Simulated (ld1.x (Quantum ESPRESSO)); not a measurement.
# Li (Z = 3): excitation energies, all-electron against TM

Li (Z = 3), norm-conserving Troullier–Martins (Kleinman–Bylander form), made with ld1.x (Quantum ESPRESSO) 7.5 (PBE, scalar-relativistic). Core none, reference 1s2 2s0 2p0 (charge +1). Waves: 2p (bound, empty): rc 4.20 bohr; 3d channel at 0.4 Ry: rc 3.95 bohr; 1s (bound): rc 0.60 bohr. Local part: the s channel. Core correction: none.

Energies are relative to the spin-unpolarised reference configuration 1s2 2s0 2p0; without spin polarisation the order of configurations can differ from experiment. Not all tests gave a result: 1 of 4 tests not solved or not reliable. Left out of the table: 1s2 2s0 2p1 (solver errors, printed error -1.9 eV).

| valence configuration | charge | ΔE all-electron (eV) | error AE − PS (meV) |
| --- | --- | --- | --- |
| 1s2 2s1 2p0 | 0 | -5.297 | -5.9 |
| 1s2 2s0.5 2p0 | +0.5 | -3.248 | -4.1 |
| 1s1 2s1 2p0 | +1 | 63.111 | +36 |

Levels in the configuration 1s1 2s1 2p0:

```tsv
level	all-electron (eV)	pseudo (eV)
1s	-85.981	-85.829
2s	-12.401	-12.360
```

The calculation behind this took 0.61 s on one thread (processor not recorded).
